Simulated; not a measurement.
Species: the tungsten ion W3+. Configuration: [Xe] 4f14 5d3. Calculated with a radial shooting solver on a logarithmic mesh with Libxc functionals: scalar-relativistic Kohn-Sham, Wu-Cohen GGA, spin-polarised, spherical densities, finite nucleus; open shells are filled with parallel spins first (spin-orbit coupling, left out, can overturn this in heavy ions); Fermi nuclear charge, rms radius 5.3658 fm.

Unscreened Slater integrals over Kohn-Sham orbitals (cm^-1). They are taken over the spin-up orbitals.

| integral | value |
|---|---|
| F0(5d,5d) | 113470 |
| F2(5d,5d) | 59540 |
| F4(5d,5d) | 39442 |
| F0(5d,4f) | 145680 |
| F2(5d,4f) | 34043 |
| F4(5d,4f) | 16040 |
| G1(5d,4f) | 13277 |
| G3(5d,4f) | 11514 |
| G5(5d,4f) | 8956.3 |
| F0(5d,5p) | 130100 |
| F2(5d,5p) | 63690 |
| G1(5d,5p) | 75472 |
| G3(5d,5p) | 46633 |
| F0(5d,5s) | 135320 |
| G2(5d,5s) | 47897 |
| F0(4f,4f) | 333160 |
| F2(4f,4f) | 160650 |
| F4(4f,4f) | 101270 |
| F6(4f,4f) | 72991 |
| F0(4f,5p) | 194660 |
| F2(4f,5p) | 62307 |
| G2(4f,5p) | 27762 |
| G4(4f,5p) | 22321 |
| F0(4f,5s) | 219670 |
| G3(4f,5s) | 34851 |
| F0(5p,5p) | 159320 |
| F2(5p,5p) | 85994 |
| F0(5p,5s) | 170430 |
| G1(5p,5s) | 113630 |
| F0(5s,5s) | 185010 |

Derived for the open shells (J is the average intra-shell exchange parameter used in DFT+U). 5d: Racah B = F2/49 - 5 F4/441 = 767.9 cm^-1, C = 35 F4/441 = 3130 cm^-1, C/B = 4.08, F4/F2 = 0.662, J = (F2 + F4)/14 = 7070 cm^-1.

Run time: the calculation behind this took 0.27 s on one thread (processor not recorded).
